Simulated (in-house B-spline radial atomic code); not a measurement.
Radial electron density of Po⁸¹⁺, [He] 2s1. Level of theory: Dirac-Hartree-Fock, average of configuration, Fermi nucleus of rms radius 5.5628 fm; calculated with a B-spline radial code for spherical atoms.

Columns: r (bohr), 4πr²n(r) (electrons per bohr), bar.

```
0.000318    2.276 #
0.000368    2.862 #
0.000425    3.579 #
0.000492    4.479 ##
0.000568    5.569 ##
0.000657    6.925 ###
0.000759    8.571 ####
0.000878    10.59 ####
 0.00101    12.95 #####
 0.00117    15.92 #######
 0.00136    19.58 ########
 0.00157    23.73 ##########
 0.00181    28.55 ############
  0.0021    34.39 ##############
 0.00242    40.78 #################
  0.0028    48.16 ####################
 0.00324    56.31 #######################
 0.00374    64.91 ###########################
 0.00433    74.01 ###############################
   0.005    82.89 ##################################
 0.00578    91.26 ######################################
 0.00668    98.36 #########################################
 0.00772    103.5 ###########################################
 0.00893    105.8 ############################################
  0.0103    104.8 ############################################
  0.0119    99.93 ##########################################
  0.0138    91.06 ######################################
  0.0159    79.43 #################################
  0.0184    65.42 ###########################
  0.0213    50.99 #####################
  0.0246    38.23 ################
  0.0285    28.19 ############
  0.0329    22.05 #########
  0.0381    19.21 ########
   0.044    18.54 ########
  0.0509    18.32 ########
  0.0588    17.16 #######
   0.068    14.47 ######
  0.0786    10.66 ####
  0.0908     6.72 ###
   0.105    3.529 #
   0.121    1.545 #
    0.14   0.5243 
   0.162    0.136 
   0.188  0.02502 
   0.217 0.003454
```

On this grid the curve has 1 maximum, near 0.00893 bohr.

The 1s1/2 radial function P(r) = rR(r), positive near the nucleus, with its small component Q(r) (sign convention: Q ≈ (P' + κP/r)/2c):

| r (bohr) | P | Q |
| --- | --- | --- |
| 0.000238 | 0.7768 | -0.2381 |
| 0.000318 | 0.9757 | -0.3117 |
| 0.000425 | 1.221 | -0.4 |
| 0.000568 | 1.52 | -0.5061 |
| 0.000759 | 1.885 | -0.6335 |
| 0.00101 | 2.316 | -0.7831 |
| 0.00136 | 2.847 | -0.9667 |
| 0.00181 | 3.439 | -1.17 |
| 0.00242 | 4.112 | -1.401 |
| 0.00324 | 4.837 | -1.65 |
| 0.00433 | 5.554 | -1.895 |
| 0.00578 | 6.183 | -2.109 |
| 0.00772 | 6.609 | -2.254 |
| 0.0103 | 6.692 | -2.28 |
| 0.0138 | 6.296 | -2.144 |
| 0.0184 | 5.384 | -1.832 |
| 0.0246 | 4.038 | -1.373 |
| 0.0329 | 2.543 | -0.8637 |
| 0.044 | 1.269 | -0.4305 |
| 0.0588 | 0.4653 | -0.1577 |
| 0.0786 | 0.1129 | -0.03813 |
| 0.105 | 0.01605 | -0.005353 |

Timing: a run of the calculation behind this needed 0.34 s of wall time on one thread (processor not recorded).
